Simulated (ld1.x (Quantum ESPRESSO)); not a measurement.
**Pseudopotential generation for Al (Z = 13): PAW, PBE, scalar-relativistic.**

Al (Z = 13), PAW, made with ld1.x (Quantum ESPRESSO) 7.5 (PBE, scalar-relativistic). Core [He], reference 2s2 2p6 3s2 3p0 (charge +1). Waves: 2s (bound): rcut 0.30, rcutus 0.35 bohr; 3s (bound): rcut 0.30, rcutus 0.35 bohr; 2p (bound): rcut 0.95, rcutus 1.20 bohr; 3p (bound, empty): rcut 0.95, rcutus 1.20 bohr; 3d channel at 0.45 Ry: rcut 1.15, rcutus 1.30 bohr; 3d channel at 1.05 Ry: rcut 1.15, rcutus 1.30 bohr. Local part: all-electron potential smoothed inside 1.25 bohr (lloc = -1). Core correction: Bessel-smoothed model core inside 0.30 bohr. Augmentation charge: BESSEL, radius 0.25 bohr.

All-electron outer shells of the reference configuration (PBE, scalar-relativistic, ld1.x):

| shell | level (eV) | outermost node (bohr) | outermost maximum (bohr) |
| --- | --- | --- | --- |
| 2s | -116.50 | 0.16 | 0.50 |
| 2p | -77.99 | – | 0.43 |
| 3s | -14.81 | 0.80 | 2.01 |
| 3p | -9.05 | 0.81 | 2.39 |

Problem. Estimate the cutoffs (Ry, on a coarse ladder) from which the occupation-weighted sum of valence levels, in a spherical-Bessel basis at the reference potential, stays within 10 and 1 mRy of its value at 400 Ry.

Solution. over 300 Ry and over 300 Ry.

Problem. What does a ghost test show?

Solution. No extra level below or beside the all-electron valence levels (s, p, d, f tested).

Problem. Is the overlap operator S = 1 + Σ q|β⟩⟨β| positive definite (Bessel basis up to 400 Ry)?

Solution. Yes: its lowest eigenvalue is 0.12 (p channel).

Problem. Which valence shell sets the plane-wave cutoff?

Solution. 2s: its level needs over 300 Ry to come within 1 mRy, against 300 Ry for 3s.

Test run stopped at test 1 of 7 (negative rho).

Run time: the run behind this needed 0.99 s of wall time on one thread (processor not recorded).
